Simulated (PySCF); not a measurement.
**Unknown compound**

An unknown has the formula C$_{3}$H$_{11}$NOSi$_{4}$. Its calculated NMR data are:

1H NMR (400 MHz, computed): δ 8.03 (m, 1H), 7.45 (m, 1H), 4.78 (d, 2H), 3.74 (d, 6H), 3.36 (m, 1H).

13C{1H} NMR (computed): δ 170.4 (C), 149.5 (CH), 135.2 (CH).

Non-relativistic Hamiltonian, a single conformation, isolated molecule, equivalent nuclei averaged. Shielding tensors at PBE0/pcSseg-1 (GIAO); GFN2-xTB geometry; PySCF 2.14.0 with density-fitted response routines.

δ = σ(ref) − σ, references computed at the same level: 1H, 13C against TMS.

Question: Which of these isomers gave the spectra?
A. CO[Si@@]1(C#N)[SiH2][SiH2][Si@@H]1C
B. CO[Si]1(CC#N)[SiH2][SiH2][SiH2]1
C. [SiH3][SiH]([SiH3])[SiH2]c1ncco1
D. C=C[Si@](O)(C#N)[SiH]([SiH3])[SiH3]

Answer: C. 

- The formula gives 3 degrees of unsaturation (1 ring in the answer).
- 3 carbon signals for 3 carbons: no two carbons are equivalent.
- Carbon types of the structure: 1 × C, 2 × CH, leaving 9 H on heteroatoms.
- δC 170.4: substituted aromatic carbon next to the ring oxygen.
- δC 149.5: aromatic CH next to the ring oxygen.
- δC 135.2: aromatic CH next to a ring nitrogen.
- δH 8.03: hydrogen on an aromatic CH next to the ring oxygen; aromatic region.
- δH 7.45: hydrogen on an aromatic CH next to a ring nitrogen; aromatic region.

The others: CO[Si@@]1(C#N)[SiH2][SiH2][Si@@H]1C would give 7 signals for carbon-bound and other non-exchanging H, not 5; C=C[Si@](O)(C#N)[SiH]([SiH3])[SiH3] would give 6 signals for carbon-bound and other non-exchanging H, not 5; CO[Si]1(CC#N)[SiH2][SiH2][SiH2]1 would give 6 signals for carbon-bound and other non-exchanging H, not 5.

Shifts are as computed. Against solution values, carbons near 30 ppm lie about +3 ppm off and those near 130 ppm about +5 ppm. Of 1309 compounds with measured shifts, 239 miss one by over three times the rms of a fit or turn the order of signals round; such compounds aren't used in these exercises. Multiplicities follow the n + 1 count of equivalent neighbours, as no J values were calculated; m marks all less simple cases, F and P coupling included.

Timing: 4 timed runs behind this (PBE0/pcSseg-1 NMR shielding; inputs of 20 atoms) needed 53 s to 2.1 min of wall time each, on one thread of Arm Neoverse N1 or Arm Neoverse V2. The hosts were shared, so the times are rough.
